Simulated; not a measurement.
A set of 12 reactions (group exchange), with CCSD(T)/CBS values in kJ/mol:

```json
{"reaction": "`FC(F)[SiH3]` + `[OH][GeH2][SiH3]` → `[OH][GeH]([SiH3])[SiH3]` + `FCF`", "ΔE": "-53.9"}
{"reaction": "`C=CC(C)(F)S` + `[F][SnH]([F])[F]` → `C=[CH][Sn]([F])([F])[F]` + `CC(F)S`", "ΔE": "-18.6"}
{"reaction": "`NC#C[SeH]` + `[F][AlH][F]` → `[F][Al]([F])[SeH]` + `C#CN`", "ΔE": "-153.6"}
{"reaction": "`OB(F)[SiH3]` + `CNCC#CS` → `CNB(F)[SiH3]` + `OCC#CS`", "ΔE": "33.5"}
{"reaction": "`B[SiH2][SiH](N)F` + `CC(=O)F` → `BC(C)=O` + `N[SiH](F)[SiH2]F`", "ΔE": "-127.8"}
{"reaction": "`[BH2][GaH][OH]` + `CCCCl` → `[BH2][GaH2]` + `CCC(O)Cl`", "ΔE": "131.1"}
{"reaction": "`C#C[SiH2]S[SiH3]` + CH₃OH → `C#C[SiH2]CO` + `[SiH3]S`", "ΔE": "79.9"}
{"reaction": "`[BH2][GaH][F]` + `CCC(O)Cl` → `BC(Cl)CC` + `[OH][GaH][F]`", "ΔE": "-149.4"}
{"reaction": "`CO[CH2][AlH][CH3]` + GeH₄ → `[CH3][AlH][GeH3]` + `COC`", "ΔE": "-52.9"}
{"reaction": "`C[SiH2]C(O)(F)F` + `OBO` → `C[SiH2]B(O)O` + `OC(F)F`", "ΔE": "8.8"}
{"reaction": "`[F][GeH2][SH]` + `ClC(Br)Br` → `[SH][GeH2][Cl]` + `FC(Br)Br`", "ΔE": "-6.7"}
{"reaction": "`FC(F)O[SiH3]` + `C#[C][GeH3]` → `[SiH3]C#[C][GeH3]` + `OC(F)F`", "ΔE": "42.8"}
```

Calculated with an electronic-structure code (gas phase, PBE0-D4/def2-TZVP geometries, no zero-point term in ΔE). CCSD(T)/CBS adds triple-zeta CCSD(T) − MP2 to the extrapolated MP2 energy (def2 sets, frozen cores). This one scheme is used for every species. Functionals use def2-TZVPP. B3LYP here is the variant with VWN-RPA as its local correlation; programs differ in this. def2 core potentials past Kr. For Br, Ga, Ge, Se, Sn outer-core shells are correlated without core-valence functions, which leaves a few kJ/mol of doubt a bond. Scalar relativity is left out up to krypton. Each species was taken in one conformer, which may not be the lowest. Close contacts that the SMILES don't draw, and that count in the energies: O···B 1.75 Å in `BC(C)=O`; Cl···B 2.13 Å in `BC(Cl)CC`.

Give the mean, mean absolute and largest difference (level minus CCSD(T)/CBS, kJ/mol) for: PBE0-D4, ωB97X-V, ωB97M-V, PBE, r2SCAN, B3LYP, HF/def2-TZVPP, MP2/def2-TZVPP, SCS-MP2/def2-TZVPP, CCSD/def2-TZVPP, HF/def2-QZVPP, SCS-MP2/def2-QZVPP, HF/CBS(def2), CCSD/CBS(def2). (An estimate is asked.)

The program gave:
```json
{"level": "PBE0-D4", "mean": "-1.6", "mean absolute": "8.2", "largest": "17.2"}
{"level": "ωB97X-V", "mean": "1.9", "mean absolute": "6.2", "largest": "10.6"}
{"level": "ωB97M-V", "mean": "1.1", "mean absolute": "5.7", "largest": "-10.8"}
{"level": "PBE", "mean": "-2.3", "mean absolute": "9.0", "largest": "17.7"}
{"level": "r2SCAN", "mean": "-0.9", "mean absolute": "5.4", "largest": "-13.2"}
{"level": "B3LYP", "mean": "-0.1", "mean absolute": "6.3", "largest": "12.8"}
{"level": "HF/def2-TZVPP", "mean": "2.3", "mean absolute": "8.0", "largest": "24.1"}
{"level": "MP2/def2-TZVPP", "mean": "0.2", "mean absolute": "5.3", "largest": "-18.5"}
{"level": "SCS-MP2/def2-TZVPP", "mean": "1.4", "mean absolute": "3.5", "largest": "10.5"}
{"level": "CCSD/def2-TZVPP", "mean": "0.2", "mean absolute": "2.9", "largest": "7.3"}
{"level": "HF/def2-QZVPP", "mean": "2.7", "mean absolute": "7.6", "largest": "22.2"}
{"level": "SCS-MP2/def2-QZVPP", "mean": "1.5", "mean absolute": "4.3", "largest": "-8.7"}
{"level": "HF/CBS(def2)", "mean": "2.7", "mean absolute": "7.5", "largest": "21.9"}
{"level": "CCSD/CBS(def2)", "mean": "0.3", "mean absolute": "1.6", "largest": "5.4"}
```

The largest T1 diagnostic in the set is 0.017, for `BC(C)=O` (customary mark 0.02).

CCSD(T)/CBS is a level of theory with its own doubt, and the functionals carry their triple-zeta basis error, so these figures describe this set and don't rank the functionals.

Wall-clock times of runs on species here (4 to 14 atoms): PBE0-D4/def2-TZVPP single point (46 runs), 0.45 to 7 s each on 2 to 4 threads, plus one NVIDIA H100 GPU for one of the runs; wB97X-V/def2-TZVPP single point (46 runs), 1.4 to 14 s each on 2 to 4 threads, plus one NVIDIA H100 GPU for one of the runs; wB97M-V/def2-TZVPP single point (46 runs), 1.6 to 20 s each on 2 to 4 threads, plus one NVIDIA H100 GPU for one of the runs; PBE0-D4/def2-TZVP relaxation (46 runs), 2.4 s to 2.2 min each on 2 to 4 threads, plus one NVIDIA H100 GPU for one of the runs; CCSD(T)/def2-QZVPP single point (6 runs), 11 s to 2.9 min each on 2 threads, plus one NVIDIA H100 GPU for 2 of the runs; PBE0-D4/def2-TZVP vibrational analysis (38 runs), 7 s to 4.3 min each on 2 to 4 threads. They ran on various AMD EPYC, Arm Neoverse and Intel Xeon processors (where recorded). Some hosts and some GPUs were shared, and the program was a development build.
